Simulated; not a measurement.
Reactions of `C[SiH2]OB[SiH3]`.

Isolated molecules relaxed with PBE0-D4/def2-TZVP; ΔE leaves out vibrations. CCSD(T)/CBS is the MP2 limit (def2-TZVPP, def2-QZVPP) plus CCSD(T) − MP2 in def2-TZVPP, frozen cores. This one scheme is used for every species. Functionals use def2-TZVPP. Elements past krypton have def2 core potentials. For Br, Cd, Ga, Ge outer-core shells are correlated without core-valence functions, which leaves a few kJ/mol of doubt a bond. Scalar relativity is left out up to krypton. Each species was taken in one conformer, which may not be the lowest.

| reaction | ωB97X-V (eV) | CCSD(T)/CBS(def2) (eV) |
| --- | --- | --- |
| `C[SiH2]OB[SiH3]` + CH₃OH → `COB[SiH3]` + `C[SiH2]O` | -0.13 | -0.13 |
| `C[SiH2]OB[SiH3]` + `[SH][GaH2]` → `C[SiH2][S][GaH2]` + `OB[SiH3]` | 0.26 | 0.23 |
| `C[SiH2]OB[SiH3]` + `[OH][Cd][Br]` → `[SiH3][O][Cd][Br]` + `BO[SiH2]C` | -1.33 | -1.34 |
| `C[SiH2]OB[SiH3]` + H–F → `C[SiH2]F` + `OB[SiH3]` | -0.54 | -0.47 |
| `C[SiH2]OB[SiH3]` + `NB(O)O[SiH3]` → `NB(O[SiH3])O[SiH3]` + `BO[SiH2]C` | -1.14 | -1.16 |
| `C[SiH2]OB[SiH3]` + `CSS` → `C[SiH2]SSC` + `OB[SiH3]` | 0.26 | 0.23 |
| `C[SiH2]OB[SiH3]` + `BC1CC1` → `[SiH3]BO[SiH3]` + `BC1(C)CC1` | 0.48 | 0.47 |
| `C[SiH2]OB[SiH3]` + `[SiH3]S` → `[SiH3]BS[SiH3]` + `C[SiH2]O` | 0.42 | 0.36 |
| `C[SiH2]OB[SiH3]` + `C[SiH2]O` → `C[SiH2]O[SiH3]` + `BO[SiH2]C` | -1.32 | -1.35 |
| `C[SiH2]OB[SiH3]` + `B[CH2][GeH3]` → `B[CH]([SiH3])[GeH3]` + `BO[SiH2]C` | -0.33 | -0.38 |

Largest T1 diagnostic: 0.015, for `[SiH3]BS[SiH3]`.

Wall-clock times of runs on species here (2 to 14 atoms): PBE0-D4/def2-TZVPP single point (24 runs), 0.15 to 8.5 s each on 2 to 4 threads, plus one NVIDIA H100 GPU for 2 of the runs; PBE0-D4/def2-TZVP vibrational analysis (21 runs), 1.2 s to 6.1 min each on 2 to 4 threads, plus one NVIDIA H100 GPU for 2 of the runs. They ran on various AMD EPYC, Arm Neoverse and Intel Xeon processors (where recorded). Some hosts and some GPUs were shared, and the program was a development build.
